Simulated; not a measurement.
Results of a calculation; reference values are marked as such.
At39+, configuration [Kr] 4d10.

Level of theory: Dirac Kohn-Sham, PBE, spin-unpolarised, spherical densities, point nucleus (a radial shooting solver on a logarithmic mesh with Libxc functionals).

Energy parts (eV):
part                       energy
total                  -599634.64
kinetic                 712644.25
electron-nucleus      -1448549.64
Hartree                 145753.69
exchange-correlation     -9482.94

Orbitals (lengths in bohr, moments of r in powers of bohr; <r^-3> diverges for s and p1/2; r(90%) holds 90 % of the orbital's charge):
[
 {"orbital": "1s1/2", "occ.": "2", "eigenvalue (eV)": "-97396.57", "<r^-3>": "-", "<r^4>": "2.949e-07", "r(90%)": "0.0281", "<r>": "0.01528", "small-component weight": "1.06e-01"},
 {"orbital": "2s1/2", "occ.": "2", "eigenvalue (eV)": "-18987.31", "<r^-3>": "-", "<r^4>": "0.00004164", "r(90%)": "0.100", "<r>": "0.06357", "small-component weight": "2.47e-02"},
 {"orbital": "2p1/2", "occ.": "2", "eigenvalue (eV)": "-18316.79", "<r^-3>": "-", "<r^4>": "0.00002437", "r(90%)": "0.0872", "<r>": "0.05197", "small-component weight": "2.47e-02"},
 {"orbital": "2p3/2", "occ.": "4", "eigenvalue (eV)": "-15717.51", "<r^-3>": "26550", "<r^4>": "0.00004106", "r(90%)": "0.0996", "<r>": "0.06128", "small-component weight": "2.15e-02"},
 {"orbital": "3s1/2", "occ.": "2", "eigenvalue (eV)": "-5865.011", "<r^-3>": "-", "<r^4>": "0.001452", "r(90%)": "0.242", "<r>": "0.1644", "small-component weight": "8.45e-03"},
 {"orbital": "3p1/2", "occ.": "2", "eigenvalue (eV)": "-5565.945", "<r^-3>": "-", "<r^4>": "0.001247", "r(90%)": "0.234", "<r>": "0.1551", "small-component weight": "8.38e-03"},
 {"orbital": "3p3/2", "occ.": "4", "eigenvalue (eV)": "-4971.964", "<r^-3>": "6473", "<r^4>": "0.001806", "r(90%)": "0.256", "<r>": "0.1714", "small-component weight": "7.47e-03"},
 {"orbital": "3d3/2", "occ.": "4", "eigenvalue (eV)": "-4491.186", "<r^-3>": "1136", "<r^4>": "0.001162", "r(90%)": "0.230", "<r>": "0.1486", "small-component weight": "7.32e-03"},
 {"orbital": "3d5/2", "occ.": "6", "eigenvalue (eV)": "-4366.405", "<r^-3>": "913.0", "<r^4>": "0.001295", "r(90%)": "0.237", "<r>": "0.1535", "small-component weight": "7.08e-03"},
 {"orbital": "4s1/2", "occ.": "2", "eigenvalue (eV)": "-2472.200", "<r^-3>": "-", "<r^4>": "0.02409", "r(90%)": "0.485", "<r>": "0.3411", "small-component weight": "3.41e-03"},
 {"orbital": "4p1/2", "occ.": "2", "eigenvalue (eV)": "-2340.662", "<r^-3>": "-", "<r^4>": "0.02401", "r(90%)": "0.486", "<r>": "0.3379", "small-component weight": "3.33e-03"},
 {"orbital": "4p3/2", "occ.": "4", "eigenvalue (eV)": "-2162.950", "<r^-3>": "1987", "<r^4>": "0.03205", "r(90%)": "0.521", "<r>": "0.3644", "small-component weight": "3.03e-03"},
 {"orbital": "4d3/2", "occ.": "4", "eigenvalue (eV)": "-1953.918", "<r^-3>": "339.6", "<r^4>": "0.03062", "r(90%)": "0.518", "<r>": "0.3545", "small-component weight": "2.87e-03"},
 {"orbital": "4d5/2", "occ.": "6", "eigenvalue (eV)": "-1917.621", "<r^-3>": "269.5", "<r^4>": "0.03306", "r(90%)": "0.528", "<r>": "0.3620", "small-component weight": "2.80e-03"}
]

The highest occupied level is 4d5/2 at -1917.6 eV. The density falls to 0.001 e/bohr^3 at r = 1.01 bohr. For comparison, the ionisation energy in NIST's Atomic Spectra Database is 1948 eV (theoretical). In exact Kohn-Sham theory the highest level is minus the ionisation energy, but local and semilocal functionals leave it too shallow, through self-interaction and a potential that decays too fast; potentials with the right tail come closer.

Time and hardware: the run behind this took 0.15 s of wall time on one thread (processor not recorded).
